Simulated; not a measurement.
Species: Cn. Configuration: [Rn] 5f14 6d10 7s2 (a chosen configuration; the ground configuration is not known).

Calculated with a radial shooting solver on a logarithmic mesh with Libxc functionals: scalar-relativistic Kohn-Sham, XLYP, spin-polarised, spherical densities, point nucleus.

Energy parts (eV):
| part | energy |
|---|---|
| total | -1280947.51 |
| kinetic | 1730238.04 |
| electron-nucleus | -3447653.89 |
| Hartree | 455209.00 |
| exchange-correlation | -18740.65 |

Orbitals (lengths in bohr, moments of r in powers of bohr; r(90%) holds 90 % of the orbital's charge):
| orbital | occ. | eigenvalue (eV) | r(90%) |
|---|---|---|---|
| 1s | 2 | -193824.0 | 0.0186 |
| 2s | 2 | -39472.51 | 0.0648 |
| 2p | 6 | -29382.44 | 0.0685 |
| 3s | 2 | -10563.59 | 0.158 |
| 3p | 6 | -7878.827 | 0.176 |
| 3d | 10 | -6302.756 | 0.167 |
| 4s | 2 | -3010.402 | 0.327 |
| 4p | 6 | -2144.704 | 0.371 |
| 4d | 10 | -1545.181 | 0.392 |
| 4f | 14 | -988.4684 | 0.384 |
| 5s | 2 | -776.4397 | 0.634 |
| 5p | 6 | -489.3660 | 0.742 |
| 5d | 10 | -271.3745 | 0.852 |
| 5f | 14 | -72.1831 | 1.07 |
| 6s | 2 | -137.3702 | 1.30 |
| 6p | 6 | -60.9277 | 1.66 |
| 6d | 10 | -7.8951 | 2.70 |
| 7s | 2 | -9.3726 | 3.64 |

The highest occupied level is 6d at -7.895 eV. The density falls to 0.001 e/bohr^3 at r = 4.32 bohr. Summed over all electrons, <r^2> = 78.49 bohr^2, which gives a Langevin (diamagnetic) susceptibility term of -62.2 x 10^-6 cm^3/mol.

Cost: the run behind this took 0.6 s (wall time) on one thread (processor not recorded).
